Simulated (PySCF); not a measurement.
# State search for NaAt⁺

Unrestricted PBE0; Na cc-pVDZ, At cc-pVDZ-PP with ECP60; scalar-relativistic core potentials (PySCF 2.14). Outer shells of the fragments: Na+ closed shells only; At 5d10 6s2 6p5.

Followed along the bond (rough minima from three points):

```
2Ms+1   unpaired  ⟨S²⟩ at the start  R at minimum (Å)  Te (eV)
    2        π ↑               0.75              3.22     0.00
    2        σ ↑               0.75              3.81     0.53
    4  σ ↑, π ↑↑               3.75  none in the scan   ≤ 4.99
```

Solutions found at the starting distance of 3.100 Å, counted from the lowest of them; the search is not exhaustive and high or unbound solutions are not listed, so other states can lie among these:

```json
{"2Ms+1": "2", "unpaired": "π ↑", "term": "²Π", "E (eV)": "0.00", "⟨S²⟩": "0.75", "⟨Lz²⟩": "1.00", "μ (D)": "-10.73"}
{"2Ms+1": "2", "unpaired": "σ ↑", "term": "²Σ⁺", "E (eV)": "0.62", "⟨S²⟩": "0.75", "⟨Lz²⟩": "0.00", "μ (D)": "-11.17"}
{"2Ms+1": "4", "unpaired": "σ ↑, π ↑↑", "term": "⁴Σ⁻", "E (eV)": "5.60", "⟨S²⟩": "3.75", "⟨Lz²⟩": "0.00", "μ (D)": "-1.51"}
{"2Ms+1": "2", "unpaired": "σ ↓, π ↑↑", "term": "mixed", "E (eV)": "5.69", "⟨S²⟩": "1.75", "⟨Lz²⟩": "0.00", "μ (D)": "-1.11"}
{"2Ms+1": "4", "unpaired": "σ ↑↑, π ↑", "term": "⁴Π", "E (eV)": "5.83", "⟨S²⟩": "3.75", "⟨Lz²⟩": "1.00", "μ (D)": "-1.78"}
{"2Ms+1": "2", "unpaired": "σ ↑, π ↑↓", "term": "mixed", "E (eV)": "6.05", "⟨S²⟩": "1.75", "⟨Lz²⟩": "2.01", "μ (D)": "-1.33"}
{"2Ms+1": "4", "unpaired": "π ↑↑↑", "term": "⁴Π", "E (eV)": "7.40", "⟨S²⟩": "3.75", "⟨Lz²⟩": "1.00", "μ (D)": "-0.61"}
```

A term symbol is given only where ⟨S²⟩ and ⟨Lz²⟩ are close to those of a pure state; real π, δ and φ orbitals otherwise mix terms. A positive dipole points towards At; it is taken about the centre of mass and depends on that origin.

Compare the gap between the two lowest followed solutions at the starting distance with the gap between their minima.

At PBE0 the second solution (doublet, unpaired electrons σ ↑) lies +0.62 eV from the first (doublet, unpaired electrons π ↑) at 3.100 Å and +0.53 eV at the minima; the two curves relax by different amounts, since their minima lie near 3.81 and 3.22 Å.

Spin–orbit coupling is left out, which matters for elements this heavy, above all for dissociation energies. Counting both spins, an empty level lies below a filled one in some of these solutions, because spin and occupation are held.

Run time: the PySCF run behind this (2 atoms in its input) took 5.7 s on one thread (processor not recorded).
